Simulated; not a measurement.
Values are calculated unless marked as measured or tabulated.
All-electron atom: Cn in [Rn] 5f14 6d10 7s2 (a chosen configuration; the ground configuration is not known). Code: a radial shooting solver on a logarithmic mesh with Libxc functionals. Model: scalar-relativistic Kohn-Sham, PBE, spin-polarised, spherical densities, point nucleus; hard spherical wall at 1.5 bohr.

Normalised radial functions P(r) = r R(r), r in bohr:

```
   r/bohr * 7s (the largest magnitude, 1.35, reaches the edge; | marks zero)
 0.001854                             |    *
 0.002107                             |    *
 0.002395                             |    *
 0.002722                             |    *
 0.003093                             |    *
 0.003544                             |    *
 0.004028                             |    *
 0.004578                             |   *
 0.005203                             |   *
 0.005913                             |   *
 0.006721                             |  *
 0.007639                             | *
 0.008682                             |*
 0.009867                             *
  0.01121                            *|
  0.01275                           * |
   0.0146                         *   |
   0.0166                        *    |
  0.01886                       *     |
  0.02144                      *      |
  0.02437                      *      |
  0.02769                      *      |
  0.03148                       *     |
  0.03577                         *   |
  0.04066                           * |
  0.04621                             |*
  0.05294                             |   *
  0.06017                             |      *
  0.06839                             |        *
  0.07773                             |         *
  0.08834                             |        *
   0.1004                             |    *
   0.1141                             *
   0.1297                        *    |
   0.1474                   *         |
   0.1675                *            |
   0.1904                 *           |
   0.2182                     *       |
   0.2479                             *
   0.2818                             |        *
   0.3203                             |               *
    0.364                             |                 *
   0.4137                             |             *
   0.4702                             |   *
   0.5344                    *        |
   0.6074         *                   |
   0.6904     *                       |
   0.7909           *                 |
   0.8989                          *  |
    1.022                             |              *
    1.161                             |                          *
     1.32                             |                      *
      1.5                             *
```

7s: eigenvalue 354.82 eV, 6 radial nodes at r = 0.00997, 0.0442, 0.115, 0.247, 0.488, 0.919 bohr, <r> = 0.926 bohr, 90 % of the charge inside 1.31 bohr.

The calculation behind this took 0.36 s of wall time on one thread (processor not recorded).
